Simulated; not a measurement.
A set of 12 reactions (isomerisation), with CCSD(T)/CBS values in kJ/mol:

```tsv
reaction	ΔE
`BC[SiH2]CC` → `CBC[SiH2]C`	-60.9
`N[Si]1(O)CC1` → `C/C(O)=N\[SiH3]`	99.8
`CC(C)=CN` → `NC1CCC1`	37.7
`C1N[SiH2]1` → `C[Si]N`	-115.4
`[CH3][Al]([F])[CH2]O` → `C[CH2][Al]([OH])[F]`	-209.0
`FCC1=CS1` → `FC1C=C1S`	-35.9
`C[Si](C)([SiH3])Cl` → `C[SiH2][SiH](C)Cl`	8.8
`N=C(N)BF` → `N/C=N/BF`	-85.5
`O=C1C[SiH]1[SiH2]O` → `O=CC1([SiH3])O[SiH2]1`	30.7
`CB[SiH]([SiH3])Cl` → `CB[SiH2][SiH2]Cl`	0.4
`[SiH3]OC1=CC1` → `[SiH3]C1=CCO1`	16.9
`CC(C)=CN` → `C=C(C)CN`	20.0
```

Isolated molecules relaxed with PBE0-D4/def2-TZVP; ΔE leaves out vibrations. CCSD(T)/CBS is the MP2 limit (def2-TZVPP, def2-QZVPP) plus CCSD(T) − MP2 in def2-TZVPP, frozen cores. Double bonds are as drawn, so ΔE can hold a change between cis and trans. DFT in def2-TZVPP. B3LYP here is the variant with VWN-RPA as its local correlation; programs differ in this. One conformer a species, not always the lowest.

Problem. Give the mean, mean absolute and largest difference (level minus CCSD(T)/CBS, kJ/mol) for: PBE-D4, PBE0-D4, B3LYP-D4, ωB97M-V, B2PLYP, r2SCAN, B3LYP, MP2/def2-TZVPP, CCSD(T)/def2-TZVPP, HF/def2-QZVPP, MP2/def2-QZVPP, HF/CBS(def2), MP2/CBS(def2), CCSD/CBS(def2). (Estimate.)

Solution. The calculation gave: 
```
             level  mean  mean absolute  largest
            PBE-D4   0.9            8.8     18.1
           PBE0-D4   0.1            6.6    -16.0
          B3LYP-D4  -0.7            7.0    -23.2
           ωB97M-V  -1.6            3.7     -7.9
            B2PLYP  -0.8            4.9    -15.1
            r2SCAN   0.4            7.7    -18.4
             B3LYP  -0.5            8.4    -24.1
    MP2/def2-TZVPP  -0.3            4.7      8.7
CCSD(T)/def2-TZVPP  -1.4            1.8     -8.6
     HF/def2-QZVPP  -5.2           10.2    -36.4
    MP2/def2-QZVPP   0.6            4.9     10.9
      HF/CBS(def2)  -5.2           10.2    -36.2
     MP2/CBS(def2)   1.0            4.9     14.1
    CCSD/CBS(def2)  -0.5            1.6      3.8
```

The largest T1 diagnostic in the set is 0.017, for `O=C1C[SiH]1[SiH2]O` (customary mark 0.02).

CCSD(T)/CBS is a level of theory with its own doubt, and the functionals carry their triple-zeta basis error, so these figures describe this set and don't rank the functionals.

Wall-clock times of runs on species here (8 to 16 atoms): PBE-D4/def2-TZVPP single point (23 runs), 1.6 to 4.3 s each on 2 to 4 threads, plus one NVIDIA H100 GPU for 3 of the runs; B97M-V/def2-TZVPP single point (8 runs), 4.3 to 11 s each on 2 to 4 threads; MP2/def2-QZVPP single point (23 runs), 3.1 to 54 s each on 2 to 4 threads, plus one NVIDIA H100 GPU for 3 of the runs; CCSD(T)/def2-TZVPP single point (23 runs), 4.2 s to 21 min each on 2 to 4 threads, plus one NVIDIA H100 GPU for 3 of the runs. They ran on various AMD EPYC, Arm Neoverse and Intel Xeon processors (where recorded). Some hosts and some GPUs were shared with other jobs. The program was a development build.
